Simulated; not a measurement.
`[SiH3][CH]([SiH3])[GaH2]` + H₂ → `[SiH3][CH2][GaH2]` + SiH₄ at 700 K and 1 bar (hydrogenolysis of a C–Si bond).

Gas-phase electronic energies from the program, PBE0-D4/def2-TZVP geometries. CCSD(T)/CBS is the MP2 limit (def2-TZVPP, def2-QZVPP) plus CCSD(T) − MP2 in def2-TZVPP, frozen cores. This one scheme is used for every species. For Ga outer-core shells are correlated without core-valence functions, which leaves a few kJ/mol of doubt a bond. Scalar relativity is left out up to krypton.

```json
{"species": "`[SiH3][CH]([SiH3])[GaH2]`", "CCSD(T)/CBS energy (Eh)": "-2545.55189", "H − E (kJ/mol)": "309.8", "S (J/(mol·K))": "550.5"}
{"species": "H₂", "CCSD(T)/CBS energy (Eh)": "-1.17544", "H − E (kJ/mol)": "46.8", "S (J/(mol·K))": "155.3"}
{"species": "`[SiH3][CH2][GaH2]`", "CCSD(T)/CBS energy (Eh)": "-2255.26496", "H − E (kJ/mol)": "243.1", "S (J/(mol·K))": "450.3"}
{"species": "SiH₄", "CCSD(T)/CBS energy (Eh)": "-291.46306", "H − E (kJ/mol)": "115.5", "S (J/(mol·K))": "252.9"}
```

H − E and S are ideal-gas, rigid-rotor, harmonic terms from PBE0-D4/def2-TZVP, for one conformer and one mirror image of each species. For small species the MP2-based limit differs from directly extrapolated CCSD(T) by up to some mEh (0.8 for H₂); such offsets cancel only in part. 1 Eh = 2625.50 kJ/mol, R = 8.31446 J/(mol·K).

Q: By hand: ΔE, ΔH, ΔS and ΔG.

A: ΔE = (-2255.26496) + (-291.46306) − (-2545.55189) − (-1.17544) = -0.00069 Eh = -1.8 kJ/mol. Δ(H − E) = 243.1 + 115.5 − 309.8 − 46.8 = 2.0, so ΔH = 0.2 kJ/mol. ΔS = 450.3 + 252.9 − 550.5 − 155.3 = -2.6 J/(mol·K). ΔG = 0.2 − 700 × (-2.6)/1000 = 2.0 kJ/mol.

Q: By hand: the equilibrium constant, and the temperature at which ΔG would vanish if ΔH and ΔS stayed fixed.

A: log₁₀ K = −ΔG/(RT ln 10) = -0.1. ΔH and −TΔS have one sign here, so there is no such temperature. One of them is within its doubt of zero, so this could turn.

TΔS isn't small against ΔH here. The sign of ΔG lies within the doubt. A doubt of 5 kJ/mol in ΔE shifts log₁₀ K by 0.4 here. Other conformers and mirror images would add mixing entropy, several J/(mol·K) or more a flexible species. Modes under 60 cm⁻¹, often nearly free rotors, make the harmonic entropy too high. These are equilibria of isolated gas molecules and say nothing of rates. Largest T1 diagnostic: 0.013 (customary marks: 0.02 for closed shells, 0.045 for open ones).

Wall-clock times of runs on species here (2 to 13 atoms): PBE0-D4/def2-TZVPP single point (4 runs), 0.05 to 5.5 s each on 2 to 4 threads; CCSD(T)/def2-QZVPP single point (2 runs), 0.15 to 12 s each on 2 threads; MP2/def2-QZVPP single point (2 runs), 33 to 39 s each on 2 to 4 threads; PBE0-D4/def2-TZVP relaxation (4 runs), 0.15 s to 2.4 min each on 2 to 4 threads; CCSD(T)/def2-TZVPP single point (4 runs), 0.1 s to 5.1 min each on 2 to 4 threads; PBE0-D4/def2-TZVP vibrational analysis (4 runs), 0.15 s to 3.9 min each on 2 to 4 threads. They ran on Arm Neoverse V1 or Arm Neoverse V2 (where recorded). Some hosts were shared, so the times are rough. The program was a development build.
